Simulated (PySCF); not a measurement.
Dipole moment and polarisability across levels of theory

C₄H₁₄GaN.
Numbering: `[CH3:1][CH2:2][N+:3]([CH3:4])([CH3:5])[GaH3-:6]` (hydrogens: H7, H8, H9 on C1; H10, H11 on C2; H12, H13, H14 on C4; H15, H16, H17 on C5; H18, H19, H20 on Ga6)

PySCF, dipoles from the SCF density, polarisabilities from static response with core orbitals frozen. Geometry: PBE0-D3(BJ)/def2-SVP, one conformer, isolated molecule. The LDA/def2-SVPD calculation is non-relativistic and has no spin–orbit coupling, an omission that weighs most on gallium.

Problem. How do dipole and polarisability depend on functional and basis here?

Solution. 

```
              level  μ (D)  α (au)  anisotropy (au)
      LDA/def2-SVPD  4.578   99.69             8.76
      PBE/def2-SVPD  4.603   97.11             8.37
    B3LYP/def2-SVPD  4.655   93.67             7.36
     PBE0/def2-SVPD  4.651   93.09             7.50
CAM-B3LYP/def2-SVPD  4.686   92.12             6.98
  wB97X-D/def2-SVPD  4.714   92.42             6.85
  LC-wPBE/def2-SVPD  4.730   89.90             6.80
       HF/def2-SVPD  4.810   85.85             5.95
        PBE0/6-31G*  4.863   77.72             7.04
      PBE0/def2-SVP  4.820   81.24             6.58
   PBE0/aug-cc-pVDZ  4.597   94.89             7.60
     PBE0/def2-TZVP  4.659   90.25             7.74
```

The anisotropy is √(½[(α1 − α2)² + (α2 − α3)² + (α3 − α1)²]). The dipole runs from 4.58 D (LDA/def2-SVPD) to 4.86 D (PBE0/6-31G*). No reference polarisability is at hand; against PBE0 in the largest diffuse basis at hand (aug-cc-pVDZ) the other PBE0 rows deviate by 6-31G* -18%, def2-SVP -14%, def2-SVPD -2%, def2-TZVP -5%. In one basis (def2-SVPD) the functionals order the polarisability from HF (lowest) to LDA (highest), a spread of 16%. With PBE0 the polarisability is 83.07 au without diffuse functions (mean of 6-31G*, def2-SVP and def2-TZVP) and 93.99 au with them (mean of def2-SVPD and aug-cc-pVDZ).

Run times: 12 timed runs behind this (inputs of 20 atoms) took 23 s to 9.6 min of wall time each (median 6.1 min), on one thread of Intel Xeon Platinum 8259CL (where recorded). For example: TDDFT PBE0/6-31G*, 23 s; TDDFT HF/def2-SVPD, 84 s; TDDFT PBE0/aug-cc-pVDZ, 98 s; TDDFT wB97X-D/def2-SVPD, 7 min; TDDFT PBE/def2-SVPD, 9 min; TDDFT LC-wPBE/def2-SVPD, 9.6 min. The times give a sense of scale, and aren't a controlled comparison. Some hosts were shared, so the times are rough.
